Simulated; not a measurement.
System: C3H5Cl, charge 0, singlet. C3H5Cl (2-chloroprop-1-ene, SMILES C=C(Cl)C).
B3LYP-D3(BJ)/def2-TZVP minimum from the program:
```
C
C 1 1.3238
H 2 1.0798 1 122.22
H 2 1.0821 3 118.17 1 180.00
C 1 1.4915 2 126.62 3 180.00
H 5 1.0899 1 110.23 2 0.00
H 5 1.0919 6 108.94 1 121.60
H 5 1.0919 6 108.94 7 116.80
Cl 1 1.7579 2 119.75 3 0.00
```

Property: enthalpy of formation at 298 K (by atomisation, with harmonic B3LYP-D3(BJ) thermal terms and the atoms' measured values of the G2/97 table; no spin-orbit terms), in kJ/mol. Open shells are spin-unrestricted; no spin-orbit coupling. CBS(X,Y): correlation extrapolated as X^-3, Hartree-Fock from the larger set. A bracket is a step between two methods taken in the basis named. Functionals run without relativity, which enters their misses. Double hybrids freeze cores in their MP2 part. 'core' is core correlation in cc-pwCVTZ (1s frozen past Ne), 'X2C' scalar relativity in cc-pVTZ-DK, both at CCSD(T). Where a partner has so few electrons that a lower coupled-cluster level is exact, that level stands in.

Measured: -5.0 kcal/mol, -21.0 kJ/mol (CRC Handbook, as tabulated in the package chemicals); atomic spin-orbit terms, which the calculations lack, would raise the computed values.

Question: What does PBE/def2-TZVPD give here, and how do the other levels compare?

Answer: PBE gives -94.0 kJ/mol, 73.0 kJ/mol below it. Errors of the others: r2SCAN/def2-TZVPD -6.7; B3LYP/def2-TZVPD 31.4; PBE0/def2-TZVPD -16.4; B2PLYP/def2-TZVPD 46.5; CCSD(T)/CBS(cc-pV(T+d)Z,cc-pV(Q+d)Z) + core + X2C -4.6; CCSD(T)/CBS(cc-pV(T+d)Z,cc-pV(Q+d)Z) + [CCSDT(Q) - CCSD(T)]/cc-pV(D+d)Z + core + X2C -6.9 kJ/mol. Nearer than PBE: r2SCAN/def2-TZVPD, B3LYP/def2-TZVPD, PBE0/def2-TZVPD, B2PLYP/def2-TZVPD, CCSD(T)/CBS(cc-pV(T+d)Z,cc-pV(Q+d)Z) + core + X2C, CCSD(T)/CBS(cc-pV(T+d)Z,cc-pV(Q+d)Z) + [CCSDT(Q) - CCSD(T)]/cc-pV(D+d)Z + core + X2C.
